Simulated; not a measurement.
C2H7BSeSi (`C=C([SeH])B[SiH3]`). Total charge 0; spin multiplicity 1.

Cartesian coordinates in Å:
```
C -1.075 1.773 -1.158
C -0.181 0.843 -0.780
Se 1.433 0.672 -1.787
B -0.513 -0.033 0.440
Si 0.531 -1.534 1.283
H -0.936 2.432 -2.012
H -1.994 1.889 -0.595
H 1.970 -0.436 -0.991
H -1.561 0.218 0.969
H 0.805 -1.182 2.707
H 1.834 -1.879 0.644
H -0.313 -2.764 1.280
```

**Question.** What are the harmonic wavenumbers in cm⁻¹ at PBE0-D4/def2-TZVP (finite differences of forces, unscaled)? (Estimate.)

**Answer.** The calculation gave: 28, 48, 125, 164, 305, 324, 367, 443, 457, 569, 683, 709, 768, 833, 886, 934, 942, 957, 986, 1096, 1221, 1429, 1618, 2197, 2201, 2203, 2453, 2581, 3137, 3234.

**Question.** Is this a minimum?

**Answer.** Yes, all 30 modes are real.

**Question.** Give the ideal-gas thermochemistry at 298.15 K and 1 bar (rigid rotor, harmonic oscillator; point group Cs, symmetry number 1).

**Answer.** Zero-point energy 202.8 kJ/mol; H(298) − E = 227.3 kJ/mol; entropy 391.7 J/(mol·K), of which translation 171.3, rotation 120.0, vibration 100.4; G(298) − E = 110.5 kJ/mol. Modes under 100 cm⁻¹ are hindered rotations or soft bends, so the harmonic entropy is rough.

**Question.** Rotational constants (cm⁻¹)?

**Answer.** 0.1168, 0.0438, 0.03222.

Wall-clock times of runs on this molecule (12 atoms): PBE0-D4/def2-TZVP relaxation, 4.3 min; PBE0-D4/def2-TZVP vibrational analysis, 4.6 min. They ran on 4 threads of Arm Neoverse V1 (where recorded). Some hosts were shared, and the program was a development build.
